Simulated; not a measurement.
Program: an electronic-structure code.

The input (input.yaml):

```yaml
crystal:
  periodic: [false, false, false]
  atoms:
    - { symbol: C, position_ang: [-1.132345, 0.054088, 1.273395] }
    - { symbol: "N", position_ang: [-0.962753, 1.189116, 0.40719] }
    - { symbol: C, position_ang: [-0.594462, 1.125164, -0.797679] }
    - { symbol: Se, position_ang: [-0.173791, -0.502578, -1.901814] }
    - { symbol: Al, position_ang: [1.881745, -0.977559, -0.921421] }
    - { symbol: H, position_ang: [-0.356077, 0.087886, 2.066965] }
    - { symbol: H, position_ang: [-1.070861, -0.927475, 0.748686] }
    - { symbol: H, position_ang: [-2.10961, 0.135285, 1.79233] }
    - { symbol: H, position_ang: [-0.498336, 2.047773, -1.402477] }
    - { symbol: H, position_ang: [2.695923, -2.195324, -1.555427] }
    - { symbol: H, position_ang: [2.385967, -0.093275, 0.31085] }
basis:
  gaussian: { orbitals: def2-SVP }
hamiltonian:
  xc: pbe
  dispersion: d4
neb:
  order_check: false
  images: 7
  f_tol: 0.05
  max_iterations: 6
  final_atoms:
    - { symbol: C, position_ang: [-1.14933687, 0.00918716, 1.2397901] }
    - { symbol: "N", position_ang: [-1.49784182, 0.51881702, -0.05801138] }
    - { symbol: C, position_ang: [-0.68463903, 1.032593, -0.87350233] }
    - { symbol: Se, position_ang: [1.28505141, 1.36154006, -0.64933341] }
    - { symbol: Al, position_ang: [1.97257082, -0.85245967, -0.82048456] }
    - { symbol: H, position_ang: [-1.87048536, 0.39869481, 1.9883798] }
    - { symbol: H, position_ang: [-0.1113121, 0.2599157, 1.561708] }
    - { symbol: H, position_ang: [-1.26743507, -1.09580622, 1.23791973] }
    - { symbol: H, position_ang: [-1.03809379, 1.4142761, -1.85086436] }
    - { symbol: H, position_ang: [0.87797278, -2.0052973, -0.96724293] }
    - { symbol: H, position_ang: [3.54894902, -1.09835966, -0.78776067] }
  initial_path:
    images:
      - { positions_ang: [[-1.132345, 0.054088, 1.273395], [-0.962753, 1.189116, 0.40719], [-0.594462, 1.125164, -0.797679], [-0.173791, -0.502578, -1.901814], [1.881745, -0.977559, -0.921421], [-0.356077, 0.087886, 2.066965], [-1.070861, -0.927475, 0.748686], [-2.10961, 0.135285, 1.79233], [-0.498336, 2.047773, -1.402477], [2.695923, -2.195324, -1.555427], [2.385967, -0.093275, 0.31085]] }
      - { positions_ang: [[-0.87364789, 0.0719386, 1.20000358], [-0.93439818, 1.18852429, 0.37980431], [-0.67847592, 1.16182546, -0.8463369], [-0.13671309, -0.35782071, -1.97343271], [1.64411798, -1.03502657, -0.81386913], [-0.33906755, 0.13673921, 2.07264174], [-0.56865594, -0.65597986, 0.74748903], [-1.72980066, -0.10275037, 1.52190543], [-0.73251159, 2.0686147, -1.39737171], [2.60257399, -1.85011354, -1.13627214], [1.81197885, -0.6828502, 0.2660365]] }
      - { positions_ang: [[-0.61495077, 0.08978919, 1.12661217], [-0.90604336, 1.18793258, 0.35241862], [-0.76248984, 1.19848691, -0.8949948], [-0.09963519, -0.21306342, -2.04505142], [1.40649095, -1.09249413, -0.70631727], [-0.3220581, 0.18559242, 2.07831848], [-0.06645088, -0.38448472, 0.74629206], [-1.34999131, -0.34078575, 1.25148087], [-0.96668718, 2.0894564, -1.39226642], [2.50922498, -1.50490308, -0.71711729], [1.2379907, -1.2724254, 0.221223]] }
      - { positions_ang: [[-0.35625366, 0.10763979, 1.05322075], [-0.87768854, 1.18734086, 0.32503293], [-0.84650376, 1.23514837, -0.9436527], [-0.06255728, -0.06830613, -2.11667013], [1.16886393, -1.1499617, -0.5987654], [-0.30504865, 0.23444562, 2.08399523], [0.43575418, -0.11298958, 0.74509508], [-0.97018197, -0.57882112, 0.9810563], [-1.20086278, 2.11029811, -1.38716113], [2.41587597, -1.15969262, -0.29796243], [0.66400255, -1.8620006, 0.1764095]] }
      - { positions_ang: [[-0.09755655, 0.12549039, 0.97982933], [-0.84933372, 1.18674915, 0.29764724], [-0.93051768, 1.27180982, -0.9923106], [-0.02547937, 0.07645116, -2.18828884], [0.9312369, -1.20742926, -0.49121353], [-0.2880392, 0.28329883, 2.08967197], [0.93795925, 0.15850556, 0.74389811], [-0.59037262, -0.8168565, 0.71063173], [-1.43503837, 2.13113981, -1.38205584], [2.32252696, -0.81448215, 0.12119243], [0.0900144, -2.4515758, 0.131596]] }
      - { positions_ang: [[-0.36050163, 0.09641458, 1.04481952], [-1.01146075, 1.01976612, 0.20873258], [-0.86904802, 1.21200562, -0.96260853], [0.30215332, 0.39772339, -1.80354999], [1.19157038, -1.11868686, -0.57353129], [-0.68365074, 0.31214783, 2.06434893], [0.67564141, 0.18385809, 0.94835059], [-0.75963823, -0.88659393, 0.84245373], [-1.33580222, 1.95192388, -1.49925797], [1.96138842, -1.11218594, -0.15091641], [0.95474806, -2.11327177, -0.09824316]] }
      - { positions_ang: [[-0.62344671, 0.06733878, 1.10980972], [-1.17358777, 0.85278309, 0.11981793], [-0.80757835, 1.15220141, -0.93290647], [0.62978602, 0.71899561, -1.41881113], [1.45190386, -1.02994447, -0.65584905], [-1.07926228, 0.34099682, 2.03902588], [0.41332357, 0.20921063, 1.15280306], [-0.92890385, -0.95633136, 0.97427573], [-1.23656608, 1.77270795, -1.6164601], [1.60024987, -1.40988973, -0.42302525], [1.81948171, -1.77496773, -0.32808233]] }
      - { positions_ang: [[-0.88639179, 0.03826297, 1.17479991], [-1.33571479, 0.68580005, 0.03090328], [-0.74610869, 1.09239721, -0.9032044], [0.95741872, 1.04026784, -1.03407227], [1.71223734, -0.94120207, -0.7381668], [-1.47487382, 0.36984582, 2.01370284], [0.15100574, 0.23456316, 1.35725553], [-1.09816946, -1.02606879, 1.10609773], [-1.13732993, 1.59349203, -1.73366223], [1.23911132, -1.70759352, -0.69513409], [2.68421537, -1.4366637, -0.5579215]] }
      - { positions_ang: [[-1.14933687, 0.00918716, 1.2397901], [-1.49784182, 0.51881702, -0.05801138], [-0.68463903, 1.032593, -0.87350233], [1.28505141, 1.36154006, -0.64933341], [1.97257082, -0.85245967, -0.82048456], [-1.87048536, 0.39869481, 1.9883798], [-0.1113121, 0.2599157, 1.561708], [-1.26743507, -1.09580622, 1.23791973], [-1.03809379, 1.4142761, -1.85086436], [0.87797278, -2.0052973, -0.96724293], [3.54894902, -1.09835966, -0.78776067]] }
  n_images: 5
```

Command:

```bash
$ dft run input.yaml --threads 2 --pin off --max-ram 3072MiB --backend cpu --events-out ev --progress --plain --runs-dir out
```

Problem. Does this input run?

Solution. The program refused the input.

```
Error: YAML parse error: error: line 48 column 3: unknown field `n_images`, expected one of images, spring, climbing, order_check, relax_end_points, f_tol, exx_force_gate, max_iterations, max_displacement, density_extrapolation, optimiser, initial_path, freeze_fraction, magnetization_jump, magnetization_bend, levels_near_fermi, parallel_images, constraints, final_atoms
  --> <input>:48:3
   |
46 |       - { positions_ang: [[-0.88639179, 0.03826297, 1.17479991], [-…
47 |       - { positions_ang: [[-1.14933687, 0.00918716, 1.2397901], [-1…
48 |   n_images: 5
   |   ^ unknown field `n_images`, expected one of images, spring, climbing, order_check, relax_end_points, f_tol, exx_force_gate, max_iterations, max_displacement, density_extrapolation, optimiser, initial_path, freeze_fraction, magnetization_jump, magnetization_bend, levels_near_fermi, parallel_images, constraints, final_atoms
```

Timing: the PBE-D4/def2-SVP path search behind this (11 atoms in its input) lasted 0.02 s of wall time on 2 threads of Intel Xeon 6975P-C (Granite Rapids). The host was shared, and the program was a development build.
